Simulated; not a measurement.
Ideal-gas functions of CH4BrClSi (`C[SiH](Cl)Br`) at 298.15 K and 1 bar, from a frequency run at PBE0-D4/def2-TZVP.

Molar mass 159.49 g/mol, point group C1 (symmetry number 1), electronic degeneracy 1, moments of inertia 126.027, 341.35, 438.022 u Å². Harmonic wavenumbers (cm⁻¹, unscaled): 147, 163, 176, 230, 412, 544, 671, 740, 756, 840, 891, 1278, 1439, 1441, 2259, 3054, 3144, 3152.

Use S(trans) = R[1.5 ln M + 2.5 ln T − 1.1517]; rotational temperatures θ = 24.2544 K / I; S(rot) = R[ln(√π/σ · √(T³/θAθBθC)) + 1.5]; for each mode x = 1.438777 ν̃/T, S = R[x/(eˣ − 1) − ln(1 − e⁻ˣ)] and H = RT x/(eˣ − 1); 1 cm⁻¹ = 0.0119627 kJ/mol; R = 8.31446 J/(mol·K).

Question: By hand: the entropy, in J/(mol·K).

Answer: Translation 172.1. Rotation: θ = 0.1925, 0.0711, 0.0554 K, giving 118.2. Vibration, mode by mode: 11.34, 10.52, 9.92, 7.86, 3.85, 2.33, 1.43, 1.10, 1.03, 0.74, 0.61, 0.13, 0.06, 0.06, 0.00, 0.00, 0.00, 0.00, in all 51.0. Electronic 0.0. Sum 341.3 J/(mol·K).

Question: By hand: H − E and G − E in kJ/mol, counted from the electronic energy.

Answer: Zero-point energy ½ × 21337 × 0.0119627 = 127.6; thermal vibration 8.8; translation, rotation and pV give 4 RT = 9.9. H − E = 146.3 kJ/mol, and G − E = 146.3 − 298.15 × 341.3/1000 = 44.5 kJ/mol.

Vibration gives 15 % of the entropy, 11.3 J/(mol·K) of it from the mode under 150 cm⁻¹: soft modes count most, and the harmonic formula is weakest for them. The sum counts one conformer and one mirror image; others add a mixing term.

Wall times of runs on this molecule (8 atoms): PBE0-D4/def2-TZVP relaxation, 18 s; PBE0-D4/def2-TZVP vibrational analysis, 94 s. They ran on 4 threads of Intel Xeon Platinum 8488C. The hosts were shared, so the times are rough. The program was a development build.
